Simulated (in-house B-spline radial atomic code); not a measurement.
The outermost shell (largest non-relativistic mean radius) with and without relativity; Dirac values are averaged over j. Computed with a radial B-spline atomic code at the basis-set limit: non-relativistic Hartree-Fock and Dirac-Hartree-Fock, averages of the configuration (point nuclei without relativity, finite nuclei with it).

```tsv
ion	configuration	outermost shell	radius non-relativistic (bohr)	radius Dirac (bohr)	radius change (%)	level non-relativistic (eV)	level Dirac (eV)	spin-orbit splitting (eV)
Cu3+	[Ar] 3d8	3d	0.84224	0.84555	0.39251	-60.930	-60.513	0.35443
Zn3+	[Ar] 3d9	3d	0.80648	0.80966	0.39523	-63.245	-62.793	0.43749
Ga3+	[Ar] 3d10	?	?	?	?	?	?	?
Xe3+	[Kr] 4d10 5s2 5p3	5p	2.0502	2.0259	-1.1846	-41.528	-41.842	1.7119
Pr3+	[Xe] 4f2	?	?	?	?	?	?	?
Tb3+	[Xe] 4f8	5p	1.5555	1.5141	-2.6571	-57.721	-59.286	5.1009
Dy3+	[Xe] 4f9	5p	1.5329	1.4897	-2.8222	-58.563	-60.281	5.4471
Er3+	[Xe] 4f11	5p	1.4906	1.4435	-3.1598	-60.204	-62.249	6.1913
Ir3+	[Xe] 4f14 5d6	5d	1.5136	1.5357	1.4606	-44.378	-43.038	1.4092
Ac3+	[Xe] 4f14 5d10 6s2 6p6	?	?	?	?	?	?	?
Cm3+	[Rn] 5f7	6p	1.7545	1.6438	-6.3099	-52.406	-56.867	13.369
Es3+	[Rn] 5f10	6p	1.6844	1.5626	-7.2324	-54.608	-60.264	16.274
```

Fill in the row of Ga3+.

outermost shell: 3d; radius non-relativistic (bohr): 0.77384; radius Dirac (bohr): 0.77692; radius change (%): 0.39824; level non-relativistic (eV): -65.530; level Dirac (eV): -65.041; spin-orbit splitting (eV): 0.5344.

Fill in the row of Pr3+.

outermost shell: 5p; radius non-relativistic (bohr): 1.7176; radius Dirac (bohr): 1.6889; radius change (%): -1.6685; level non-relativistic (eV): -52.224; level Dirac (eV): -52.953; spin-orbit splitting (eV): 3.3279.

Fill in the row of Ac3+.

outermost shell: 6p; radius non-relativistic (bohr): 1.9921; radius Dirac (bohr): 1.9205; radius change (%): -3.5924; level non-relativistic (eV): -45.547; level Dirac (eV): -46.936; spin-orbit splitting (eV): 7.7046.

Which member changes most?

Einsteinium (Es3+): its 6p shell contracts by 7.2 %.

Time and hardware: 24 timed runs behind this took 0.04 to 2.3 s of wall time each (median 0.65 s), on one thread (processor not recorded).
